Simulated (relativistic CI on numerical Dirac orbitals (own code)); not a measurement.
**Rg48+: q coefficients and field-shift factors**

Calculated at this level of theory: Dirac-Coulomb-Breit CI, KLI orbitals optimised for each configuration, derivatives by finite differences, unscaled Slater integrals, QED left out (own radial code, finite nucleus).

Configurations in the expansion (outside the closed core [Kr] 4d10 4f14): 5s2.5p, 5s2.5d, 5s.5p2, 5p3, 5s2.5f, 5s.5p.5d, 5s.5p.5f, 5p.5d2. Levels of other configurations are missing.

With x = (α/α₀)² − 1 an excitation energy changes as ω = ω₀ + qx; K = 2q/ω₀ is the relative enhancement. Terms are leading LS components, so labels can repeat. The field-shift factor is F = δν/δ⟨r²⟩ for the transition from the lowest level.

Lowest level 5s2.5p 2P°_1/2.

| Level | ω₀ (cm⁻¹) | q (cm⁻¹) | K | F (GHz/fm²) |
| --- | --- | --- | --- | --- |
| 5s.5p2 4P_1/2 | 913562 | 242800 | 0.532 | -24200 |
| 5s2.5p 2P°_3/2 | 2079220 | 3.602e+06 | 3.46 | -6840 |
| 5s.5p2 4P_3/2 | 2882422 | 3.829e+06 | 2.66 | -30800 |
| 5s.5p2 2D_5/2 | 2951731 | 3.835e+06 | 2.6 | -30700 |
| 5s.5p2 2D_3/2 | 3037388 | 3.802e+06 | 2.5 | -30100 |
| 5s.5p2 2P_1/2 | 3046154 | 3.794e+06 | 2.49 | -30500 |
| 5s2.5d 2D_3/2 | 3492328 | 3.676e+06 | 2.11 | -6950 |
| 5s2.5d 2D_5/2 | 3840983 | 4.073e+06 | 2.12 | -6610 |
| 5p3 2P°_3/2 | 3939110 | 4.073e+06 | 2.07 | -53900 |
| 5s.5p.5d 4F°_3/2 | 4234828 | 3.93e+06 | 1.86 | -30800 |
| 5s.5p.5d 4F°_5/2 | 4300837 | 3.944e+06 | 1.83 | -30600 |
| 5s.5p.5d 4D°_1/2 | 4388661 | 3.914e+06 | 1.78 | -30600 |
| 5s.5p.5d 2P°_3/2 | 4399254 | 3.908e+06 | 1.78 | -30800 |

At this charge energies of transitions that change n are usually good to better than 1 %, and those within a shell (Δn = 0) to a few per cent.
